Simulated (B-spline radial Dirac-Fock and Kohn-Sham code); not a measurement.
# The free lawrencium atom: differential elastic cross section for electrons at 2.06 keV

Level of theory: relativistic (Dirac) partial waves in the static field of the Dirac-Fock atom with Furness-McCarthy exchange, without polarisation or absorption potentials; an atomic code on a B-spline grid.

```
θ (°)  dσ/dΩ (a₀²/sr)  Sherman function
    5            68.7             0.000
   10            12.5            -0.003
   15            3.68            -0.006
   20            1.70             0.003
   25            1.00             0.026
   30           0.650             0.045
   35           0.440             0.042
   40           0.304             0.003
   45           0.214            -0.070
   50           0.158            -0.145
   55           0.129            -0.164
   60           0.119            -0.094
   65           0.117             0.024
   70           0.115             0.137
   75           0.105             0.229
   80          0.0832             0.303
   85          0.0546             0.359
   90          0.0281             0.326
   95          0.0145            -0.192
  100          0.0210            -0.620
  105          0.0478            -0.398
  110          0.0868            -0.227
  115           0.124            -0.127
  120           0.143            -0.060
  125           0.135            -0.008
  130           0.101             0.043
  135          0.0528             0.110
  140          0.0122             0.227
  145         0.00463            -0.857
  150          0.0497            -0.253
  155           0.154            -0.134
  160           0.309            -0.083
  165           0.487            -0.053
  170           0.654            -0.032
  175           0.772            -0.015
```

The total elastic cross section is 9.40 a₀², the first transport cross section 1.52 a₀² and the second, weighted with (3/2) sin²θ, 1.49 a₀². The mean deflection is ⟨1 − cos θ⟩ = 0.161, and 6.7 % of the collisions scatter beyond 90°.

On this grid of angles the cross section has minima near 95°, 145°.

Phase shifts modulo π (rad) for κ = −1 to −5: -1.208, -0.390, 0.772, -1.102, 0.453.

Values without a named source are computed, but for edge energies of neutral atoms, which are taken from tables.
